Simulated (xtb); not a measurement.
xtb input:

```bash
xtb mol.xyz --gfn 2 --ohess tight --chrg -1 --uhf 1
```
mol.xyz:
```
3

Ti    -0.01235608    -0.03548232    -0.03344705
O      1.23207077     0.23597896    -1.02906142
O     -1.19782306    -0.21461744     1.02613121
```

Problem. Predict the final energy.

Solution. -9.85499 Eh (GFN2-xTB).
